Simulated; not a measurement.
Total energies of Ag(CO)F (AgCOF) from the program at r2SCAN-D4/def2-TZVP, gas phase (1 Eh = 27.2114 eV = 2625.5 kJ/mol). The reference geometry is relaxed at PBE-D4/def2-TZVP.

```xyz
4

Ag   -0.5548    0.5038   -0.1270
C     0.8497   -0.7675    0.1751
O     1.6811   -1.5235    0.3693
F    -1.9761    1.7872   -0.4173
```

```tsv
state	geometry	energy (Eh)
charge 0 singlet	reference	-360.23334
charge 1 doublet	reference	-359.83729
free Ag atom (doublet)	–	-147.01662
free C atom (triplet)	–	-37.83292
free O atom (triplet)	–	-75.05861
free F atom (doublet)	–	-99.72763
```

In the def2 sets Ag takes a core potential; there is no spin–orbit coupling.

(1) Work out the vertical ionisation energy to the doublet.

(2) What is the binding energy per atom against free atoms?

(1) E(charge 1 doublet) − E(charge 0 singlet) = -359.83729 − (-360.23334) = 0.39605 Eh = 10.78 eV. For comparison, −ε of the highest occupied level is 7.36 eV at this level, 3.42 eV less.

(2) Atoms: 1 × (-147.01662) + 1 × (-37.83292) + 1 × (-75.05861) + 1 × (-99.72763) = -359.63578 Eh. Binding: -359.63578 − (-360.23334) = 0.59756 Eh = 16.26 eV, or 4.07 eV for each of 4 atoms (no zero-point energy, no counterpoise term).

Timing: of two timed runs behind this (r2SCAN-D4/def2-TZVP single point; inputs of 4 atoms), the shorter took 1.9 s of wall time and the longer 10 s, on 4 threads of Arm Neoverse V1. Launch command: `dft run in.yaml --threads 4 --pin off --events-out ev --progress --plain --max-ram 3916MiB`. The hosts were shared, so the times are rough. The program was a development build.
